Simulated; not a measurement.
## Nudged elastic band run: B₂F₂H₃Sb

The input (input.yaml):

```yaml
crystal:
  periodic: [false, false, false]
  atoms:
    - { symbol: F, position_ang: [-0.266431, 0.17607, 2.247079] }
    - { symbol: B, position_ang: [0.305035, 0.750245, 1.190439] }
    - { symbol: B, position_ang: [0.914373, -0.159676, -0.103531] }
    - { symbol: F, position_ang: [2.096846, -0.739589, -0.245742] }
    - { symbol: Sb, position_ang: [-0.539494, -0.292548, -1.883264] }
    - { symbol: H, position_ang: [0.224582, 1.965099, 1.126059] }
    - { symbol: H, position_ang: [-1.858638, 0.190294, -0.89308] }
    - { symbol: H, position_ang: [-0.784072, -1.947095, -1.493659] }
basis:
  gaussian: { orbitals: def2-SVP }
hamiltonian:
  xc: r2scan
  dispersion: d4
neb:
  order_check: false
  images: 7
  f_tol: 0.03
  max_iterations: 60
  final_atoms:
    - { symbol: F, position_ang: [0.10475562, -0.21584669, 2.39568818] }
    - { symbol: B, position_ang: [0.29998942, 0.56556244, 1.33403815] }
    - { symbol: B, position_ang: [0.88291264, -0.0865945, -0.12314369] }
    - { symbol: F, position_ang: [2.08377167, 0.0819644, -0.66105903] }
    - { symbol: Sb, position_ang: [-0.62072106, -1.34772502, -1.31354401] }
    - { symbol: H, position_ang: [-0.09938735, 1.71200567, 1.42508015] }
    - { symbol: H, position_ang: [-0.60837137, -0.18135075, -2.57215409] }
    - { symbol: H, position_ang: [-1.95074857, -0.58521554, -0.54060466] }
  initial_path:
    images:
      - { positions_ang: [[-0.266431, 0.17607, 2.247079], [0.305035, 0.750245, 1.190439], [0.914373, -0.159676, -0.103531], [2.096846, -0.739589, -0.245742], [-0.539494, -0.292548, -1.883264], [0.224582, 1.965099, 1.126059], [-1.858638, 0.190294, -0.89308], [-0.784072, -1.947095, -1.493659]] }
      - { positions_ang: [[-0.36638512, 0.12642722, 2.21271372], [0.31856563, 0.71039987, 1.2358058], [0.85076419, -0.09961282, -0.12157697], [2.03445846, -0.37404059, -0.41690465], [-0.54025446, -0.59864708, -1.69831539], [0.42159679, 1.83761737, 1.31137558], [-1.53842588, -0.00195302, -1.3256725], [-1.08811861, -1.65739096, -1.25312459]] }
      - { positions_ang: [[-0.46633924, 0.07678444, 2.17834844], [0.33209625, 0.67055474, 1.28117259], [0.78715538, -0.03954963, -0.13962294], [1.97207092, -0.00849218, -0.58806729], [-0.54101492, -0.90474615, -1.51336678], [0.61861159, 1.71013575, 1.49669216], [-1.21821376, -0.19420005, -1.758265], [-1.39216522, -1.36768692, -1.01259018]] }
      - { positions_ang: [[-0.56629336, 0.02714166, 2.14398317], [0.34562688, 0.6307096, 1.32653939], [0.72354656, 0.02051355, -0.15766892], [1.90968338, 0.35705624, -0.75922994], [-0.54177537, -1.21084523, -1.32841817], [0.81562638, 1.58265412, 1.68200874], [-0.89800165, -0.38644707, -2.1908575], [-1.69621183, -1.07798288, -0.77205577]] }
      - { positions_ang: [[-0.66624748, -0.02250112, 2.10961789], [0.35915751, 0.59086447, 1.37190619], [0.65993775, 0.08057673, -0.17571489], [1.84729584, 0.72260465, -0.93039258], [-0.54253583, -1.5169443, -1.14346956], [1.01264118, 1.45517249, 1.86732532], [-0.57778953, -0.57869409, -2.62345], [-2.00025844, -0.78827884, -0.53152136]] }
      - { positions_ang: [[-0.4734967, -0.07083751, 2.18113546], [0.34436549, 0.58453896, 1.36243918], [0.71568147, 0.03878392, -0.16257209], [1.9064148, 0.56244459, -0.86305919], [-0.56208214, -1.47463948, -1.18598817], [0.73463405, 1.51938079, 1.75676403], [-0.58543499, -0.47935826, -2.61062603], [-1.98788097, -0.73751301, -0.53379219]] }
      - { positions_ang: [[-0.28074593, -0.11917391, 2.25265304], [0.32957346, 0.57821346, 1.35297217], [0.77142519, -0.00300888, -0.14942929], [1.96553375, 0.40228453, -0.7957258], [-0.58162844, -1.43233466, -1.22850678], [0.45662691, 1.58358908, 1.64620274], [-0.59308045, -0.38002242, -2.59780205], [-1.9755035, -0.68674719, -0.53606301]] }
      - { positions_ang: [[-0.08799516, -0.1675103, 2.32417061], [0.31478144, 0.57188795, 1.34350516], [0.82716892, -0.04480169, -0.13628649], [2.02465271, 0.24212447, -0.72839241], [-0.60117475, -1.39002984, -1.2710254], [0.17861978, 1.64779737, 1.53564144], [-0.60072591, -0.28068659, -2.58497807], [-1.96312603, -0.63598137, -0.53833384]] }
      - { positions_ang: [[0.10475562, -0.21584669, 2.39568818], [0.29998942, 0.56556244, 1.33403815], [0.88291264, -0.0865945, -0.12314369], [2.08377167, 0.0819644, -0.66105903], [-0.62072106, -1.34772502, -1.31354401], [-0.09938735, 1.71200567, 1.42508015], [-0.60837137, -0.18135075, -2.57215409], [-1.95074857, -0.58521554, -0.54060466]] }
```

Command:

```bash
$ dft run input.yaml --threads 2 --pin off --max-ram 3072MiB --backend cpu --events-out ev --progress --plain --runs-dir out
```

Output, in part (warnings, iteration lines, the closing report on the highest movable image, with atoms numbered from 0):

```
NEB end point (image 0): max|allowed force component| = 1.455e-2 eV/Å (the criterion of neb.relax_end_points is 1.000e-2)
NEB end point (image 8): max|allowed force component| = 6.166e-3 eV/Å (the criterion of neb.relax_end_points is 1.000e-2)
NEB iter   1: max|band force component| = 6.324e1 eV/Å  barrier→ = 19.6823 eV  barrier← = 19.6863 eV  Δτ_max = 0.2000 Å  (241 SCF iters)
NEB iter   2: max|band force component| = 2.744e1 eV/Å  barrier→ = 7.5106 eV  barrier← = 7.5146 eV  Δτ_max = 0.1980 Å  (224 SCF iters)
NEB iter   3: max|band force component| = 1.148e1 eV/Å  barrier→ = 2.8866 eV  barrier← = 2.8906 eV  Δτ_max = 0.2000 Å  (233 SCF iters)
NEB iter   4: max|band force component| = 4.854e0 eV/Å  barrier→ = 1.0016 eV  barrier← = 1.0056 eV  Δτ_max = 0.2000 Å  (230 SCF iters)
NEB iter   5: max|band force component| = 1.464e0 eV/Å  barrier→ = 0.1968 eV  barrier← = 0.2008 eV  Δτ_max = 0.1994 Å  (224 SCF iters)
NEB iter   6: max|band force component| = 7.091e-1 eV/Å  barrier→ = 0.1468 eV  barrier← = 0.1508 eV  Δτ_max = 0.1973 Å  (215 SCF iters)
NEB iter   7: max|band force component| = 7.226e-1 eV/Å  barrier→ = 0.1516 eV  barrier← = 0.1555 eV  Δτ_max = 0.1002 Å  (201 SCF iters)
NEB iter   8: max|band force component| = 5.686e-1 eV/Å  barrier→ = 0.1292 eV  barrier← = 0.1332 eV  Δτ_max = 0.1000 Å  (203 SCF iters)
NEB iter   9: max|band force component| = 4.390e-1 eV/Å  barrier→ = 0.1040 eV  barrier← = 0.1080 eV  CI = image 4  Δτ_max = 0.1007 Å  (202 SCF iters)
NEB iter  10: max|band force component| = 2.635e-1 eV/Å  barrier→ = 0.1034 eV  barrier← = 0.1074 eV  CI = image 4  Δτ_max = 0.0998 Å  (203 SCF iters)
NEB iter  11: max|band force component| = 2.218e-1 eV/Å  barrier→ = 0.0860 eV  barrier← = 0.0899 eV  CI = image 4  Δτ_max = 0.1003 Å  (204 SCF iters)
NEB iter  12: max|band force component| = 2.576e-1 eV/Å  barrier→ = 0.0762 eV  barrier← = 0.0801 eV  CI = image 4  Δτ_max = 0.0501 Å  (204 SCF iters)
NEB iter  13: max|band force component| = 2.122e-1 eV/Å  barrier→ = 0.0686 eV  barrier← = 0.0726 eV  CI = image 4  Δτ_max = 0.0500 Å  (204 SCF iters)
NEB iter  14: max|band force component| = 1.590e-1 eV/Å  barrier→ = 0.0635 eV  barrier← = 0.0675 eV  CI = image 4  Δτ_max = 0.0501 Å  (206 SCF iters)
NEB iter  15: max|band force component| = 1.722e-1 eV/Å  barrier→ = 0.0583 eV  barrier← = 0.0622 eV  CI = image 4  Δτ_max = 0.0501 Å  (206 SCF iters)
NEB iter  16: max|band force component| = 6.754e-1 eV/Å  barrier→ = 0.0557 eV  barrier← = 0.0596 eV  CI = image 3  Δτ_max = 0.1002 Å  (208 SCF iters)
NEB iter  17: max|band force component| = 4.204e-1 eV/Å  barrier→ = 0.0564 eV  barrier← = 0.0604 eV  CI = image 4  Δτ_max = 0.1248 Å  (207 SCF iters)
NEB iter  18: max|band force component| = 6.480e-1 eV/Å  barrier→ = 0.0552 eV  barrier← = 0.0591 eV  CI = image 3  Δτ_max = 0.1998 Å  (205 SCF iters)
NEB iter  19: max|band force component| = 4.272e-1 eV/Å  barrier→ = 0.0548 eV  barrier← = 0.0588 eV  CI = image 3  Δτ_max = 0.2000 Å  (209 SCF iters)
NEB iter  20: max|band force component| = 1.057e0 eV/Å  barrier→ = 0.1605 eV  barrier← = 0.1645 eV  CI = image 4  Δτ_max = 0.1004 Å  (225 SCF iters)
NEB iter  21: max|band force component| = 3.420e-1 eV/Å  barrier→ = 0.0803 eV  barrier← = 0.0843 eV  CI = image 4  Δτ_max = 0.1774 Å  (204 SCF iters)
NEB iter  22: max|band force component| = 1.153e-1 eV/Å  barrier→ = 0.0586 eV  barrier← = 0.0626 eV  CI = image 4  Δτ_max = 0.0865 Å  (203 SCF iters)
NEB iter  23: max|band force component| = 9.426e-2 eV/Å  barrier→ = 0.0534 eV  barrier← = 0.0573 eV  CI = image 4  Δτ_max = 0.1340 Å  (205 SCF iters)
NEB iter  24: max|band force component| = 1.500e-1 eV/Å  barrier→ = 0.0568 eV  barrier← = 0.0607 eV  CI = image 4  Δτ_max = 0.0402 Å  (202 SCF iters)
NEB iter  25: max|band force component| = 1.185e-1 eV/Å  barrier→ = 0.0553 eV  barrier← = 0.0593 eV  CI = image 4  Δτ_max = 0.0427 Å  (196 SCF iters)
NEB iter  26: max|band force component| = 5.213e-2 eV/Å  barrier→ = 0.0549 eV  barrier← = 0.0588 eV  CI = image 4  Δτ_max = 0.0332 Å  (203 SCF iters)
NEB iter  27: max|band force component| = 4.447e-2 eV/Å  barrier→ = 0.0547 eV  barrier← = 0.0587 eV  CI = image 4  Δτ_max = 0.0331 Å  (202 SCF iters)
NEB iter  28: max|band force component| = 5.887e-2 eV/Å  barrier→ = 0.0547 eV  barrier← = 0.0586 eV  CI = image 4  Δτ_max = 0.0165 Å  (205 SCF iters)
NEB iter  29: max|band force component| = 2.788e-2 eV/Å  barrier→ = 0.0547 eV  barrier← = 0.0586 eV  CI = image 4  Δτ_max = 0.0000 Å  (388 SCF iters)
Total energy: -13368.15715686 eV, -491.2707142523 hartree
Atom 0 at    -0.275090     0.121313     2.181892 Å, force     0.002847     0.003310     0.002246 eV/Å
Atom 1 at     0.251968     0.693199     1.100570 Å, force    -0.011815    -0.011491    -0.010790 eV/Å
Atom 2 at     1.004772    -0.231085    -0.106377 Å, force     0.003033    -0.000699     0.010997 eV/Å
Atom 3 at     2.295160    -0.472128    -0.273424 Å, force     0.003842     0.000212    -0.005549 eV/Å
Atom 4 at    -0.465874    -1.055607    -1.702434 Å, force    -0.002088     0.003157     0.001265 eV/Å
Atom 5 at     0.033832     1.882096     0.953638 Å, force     0.002022     0.005275     0.002626 eV/Å
Atom 6 at    -1.205264     0.497296    -1.772429 Å, force     0.000926    -0.000146    -0.001672 eV/Å
Atom 7 at    -1.547303    -1.492284    -0.437134 Å, force     0.001234     0.000383     0.000876 eV/Å
Dipole moment:     0.072657     0.035613    -0.083312 e Å
```

The run converged. A vibrational analysis at the climbing image gives one clearly imaginary mode, 109i cm⁻¹: a first-order saddle point.

Final band (atoms are numbered from 1 in the order of the input):

```
image  path coordinate (Å)  energy (kcal/mol)  dihedral B2–B3–Sb5–H7 (°)
    0                 0.00                0.0                        -18
    1                 0.49                0.1                         -3
    2                 0.97                0.6                         13
    3                 1.46                1.1                         29
    4                 1.95                1.3                         45
    5                 2.46                1.0                         62
    6                 2.98                0.5                         80
    7                 3.49                0.0                         97
    8                 4.01               -0.1                        114
```

Run time: 3.3 min on 2 threads of AMD EPYC 9R45 96-Core Processor (Zen 5), on a shared host, peak memory 0.18 GiB.
